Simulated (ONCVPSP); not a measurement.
**Building the ONCV potential for protactinium (PBE, fully relativistic).**

* Element: Pa
* Generator: ONCVPSP 4.0.1
* Type: optimised norm-conserving Vanderbilt (ONCV)
* Functional: PBE
* Relativity: fully relativistic
* Frozen core: [Xe] 4f14 5d10
* Valence charge: 13
* Reference configuration: 5f2 6s2 6p6 6d1 7s2
* Partial waves: 6s+7s: rc 2.55 bohr, ncon 4, nbas 8, qcut 4.9 1/bohr, 2 projectors; 6p: rc 3.20 bohr, ncon 4, nbas 8, qcut 3.7 1/bohr, 2 projectors, debl 3.9 Ha; 6d: rc 2.85 bohr, ncon 4, nbas 8, qcut 3.8 1/bohr, 2 projectors, debl 2.3 Ha; 5f: rc 2.15 bohr, ncon 4, nbas 9, qcut 8.7 1/bohr, 2 projectors, debl 3.7 Ha
* Local potential: polynomial inside 2.05 bohr (lpopt 5, dvloc0 3 Ha)
* Core correction: Teter function, fcfact 6, rcfact 1.7

Open shells are filled in proportion to 2j + 1.

Calculated quality:

```json
{
  "Cutoffs needed": "28 Ha and 31 Ha (the cutoffs (Ha) at which the residual kinetic energy of the hardest occupied pseudo-wave falls to 1 and 0.1 mHa per electron)",
  "Ghost test": "no bound ghost flagged; no localised positive-energy state flagged",
  "Configuration tests": "1 of 4 tests not solved or not reliable",
  "rms error of d²Exc/dni dnj": "7.16 mHa without and 1.70 mHa with the model core"
}
```

Generation and tests took about 12 s on one core of a shared server CPU.
